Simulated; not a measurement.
Reaction (redistribution): `C[SiH](F)O[SiH2]O` + `C=N[SiH2]C` → `C=N[SiH2][SiH2]O` + `CO[SiH](C)F`

Calculated with an electronic-structure code (gas phase, PBE0-D4/def2-TZVP geometries, no zero-point term in ΔE). CCSD(T)/CBS is the MP2 limit (def2-TZVPP, def2-QZVPP) plus CCSD(T) − MP2 in def2-TZVPP, frozen cores. DFT in def2-TZVPP. B3LYP here is the variant with VWN-RPA as its local correlation; programs differ in this. One conformer a species, not always the lowest.

```json
{"level": "PBE-D4", "ΔE (kcal/mol)": "49.9", "difference from CCSD(T)/CBS": "-8.0"}
{"level": "r2SCAN-D4", "ΔE (kcal/mol)": "56.0", "difference from CCSD(T)/CBS": "-1.9"}
{"level": "PBE0-D4", "ΔE (kcal/mol)": "53.0", "difference from CCSD(T)/CBS": "-4.9"}
{"level": "B3LYP-D4", "ΔE (kcal/mol)": "55.3", "difference from CCSD(T)/CBS": "-2.6"}
{"level": "ωB97X-V", "ΔE (kcal/mol)": "55.3", "difference from CCSD(T)/CBS": "-2.6"}
{"level": "ωB97M-V", "ΔE (kcal/mol)": "57.9", "difference from CCSD(T)/CBS": "0.0"}
{"level": "B2PLYP", "ΔE (kcal/mol)": "57.4", "difference from CCSD(T)/CBS": "-0.5"}
{"level": "PBE", "ΔE (kcal/mol)": "49.8", "difference from CCSD(T)/CBS": "-8.1"}
{"level": "r2SCAN", "ΔE (kcal/mol)": "56.0", "difference from CCSD(T)/CBS": "-1.9"}
{"level": "PBE0", "ΔE (kcal/mol)": "52.9", "difference from CCSD(T)/CBS": "-5.0"}
{"level": "B3LYP", "ΔE (kcal/mol)": "55.2", "difference from CCSD(T)/CBS": "-2.7"}
{"level": "HF/def2-TZVPP", "ΔE (kcal/mol)": "61.0", "difference from CCSD(T)/CBS": "3.1"}
{"level": "MP2/def2-TZVPP", "ΔE (kcal/mol)": "60.4", "difference from CCSD(T)/CBS": "2.5"}
{"level": "SCS-MP2/def2-TZVPP", "ΔE (kcal/mol)": "59.4", "difference from CCSD(T)/CBS": "1.5"}
{"level": "CCSD/def2-TZVPP", "ΔE (kcal/mol)": "58.1", "difference from CCSD(T)/CBS": "0.2"}
{"level": "CCSD(T)/def2-TZVPP", "ΔE (kcal/mol)": "57.3", "difference from CCSD(T)/CBS": "-0.6"}
{"level": "HF/def2-QZVPP", "ΔE (kcal/mol)": "61.5", "difference from CCSD(T)/CBS": "3.6"}
{"level": "MP2/def2-QZVPP", "ΔE (kcal/mol)": "60.9", "difference from CCSD(T)/CBS": "3.0"}
{"level": "SCS-MP2/def2-QZVPP", "ΔE (kcal/mol)": "60.0", "difference from CCSD(T)/CBS": "2.1"}
{"level": "HF/CBS(def2)", "ΔE (kcal/mol)": "61.6", "difference from CCSD(T)/CBS": "3.7"}
{"level": "MP2/CBS(def2)", "ΔE (kcal/mol)": "61.0", "difference from CCSD(T)/CBS": "3.1"}
{"level": "CCSD/CBS(def2)", "ΔE (kcal/mol)": "58.7", "difference from CCSD(T)/CBS": "0.8"}
{"level": "CCSD(T)/CBS", "ΔE (kcal/mol)": "57.9", "difference from CCSD(T)/CBS": "0"}
```

Largest T1 diagnostic among the species: 0.013.

From PBE to PBE0 (25 % exact exchange), in def2-TZVPP and without D4, ΔE moves by +3.1 kcal/mol.

CCSD(T)/CBS has its own doubt, a few kJ/mol and more with outer-core shells, so smaller differences from it don't rank the levels.

Wall times of runs on species here (11 to 13 atoms): PBE-D4/def2-TZVPP single point (4 runs), 2.4 to 4.3 s each on 2 to 4 threads, plus one NVIDIA H100 GPU for one of the runs; r2SCAN-D4/def2-TZVPP single point (4 runs), 3.8 to 5.5 s each on 2 to 4 threads, plus one NVIDIA H100 GPU for one of the runs; wB97X-V/def2-TZVPP single point (4 runs), 3.1 to 9.5 s each on 2 to 4 threads, plus one NVIDIA H100 GPU for one of the runs; wB97M-V/def2-TZVPP single point (4 runs), 4.5 to 13 s each on 2 to 4 threads, plus one NVIDIA H100 GPU for one of the runs; PBE0-D4/def2-TZVP relaxation (4 runs), 20 to 97 s each on 2 to 4 threads, plus one NVIDIA H100 GPU for one of the runs; PBE0-D4/def2-TZVP vibrational analysis (3 runs), 2 to 3 min each on 4 threads. They ran on AMD EPYC 7R13 or Arm Neoverse V1 (where recorded). Some hosts and some GPUs were shared, and the program was a development build.
